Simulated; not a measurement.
All-electron atom: Am4+ in [Hg] 5f5.5 6p5.5 (fractional occupations, a model configuration). Method: scalar-relativistic Kohn-Sham, SCAN, spin-unpolarised, spherical densities, finite nucleus; meta-GGA in the generalised Kohn-Sham scheme; Fermi nuclear charge, rms radius 5.9048 fm; computed with a radial shooting solver on a logarithmic mesh with Libxc functionals.

Local quantities along the radius. ELF = 1/(1 + alpha^2) is the electron localisation function; alpha = (tau - tau_W)/tau_unif compares the Pauli kinetic energy density with that of the uniform gas; 4 pi r^2 rho is in e/bohr. tau is taken from the large components.

r (bohr)	ELF	alpha	4 pi r^2 rho
0.00126	0.999	0.02331	34.74
0.001694	0.999	0.02835	49.02
0.002259	0.999	0.03605	66.58
0.003038	0.998	0.04925	87.74
0.004052	0.995	0.07230	109.2
0.005447	0.986	0.1188	128.1
0.007265	0.955	0.2162	138.0
0.009768	0.834	0.4462	136.1
0.01303	0.548	0.9074	126.2
0.01752	0.341	1.391	121.8
0.02336	0.429	1.153	139.0
0.03141	0.676	0.6917	173.4
0.04189	0.738	0.5960	188.3
0.05632	0.512	0.9759	164.5
0.07512	0.356	1.344	150.0
0.101	0.619	0.7850	177.2
0.1347	0.671	0.7006	168.6
0.1811	0.328	1.432	117.8
0.2416	0.535	0.9322	126.0
0.3222	0.711	0.6383	122.3
0.4332	0.385	1.264	64.67
0.5777	0.440	1.127	44.38
0.7768	0.629	0.7687	36.28
1.036	0.412	1.194	20.87
1.393	0.487	1.026	12.22
1.858	0.551	0.9020	5.861
2.498	0.246	1.749	1.384
3.331	0.016	7.785	0.1337
4.479	0.000	92.12	0.003752

On this mesh the ELF has minima near r = 0.018, 0.075, 0.18, 0.50, 1.2 bohr, which separate the shells, and maxima near 0.036 (0.74), 0.12 (0.70), 0.32 (0.71), 0.78 (0.63), 1.6 (0.56).

Timing: the calculation behind this took 0.15 s on one thread (processor not recorded).
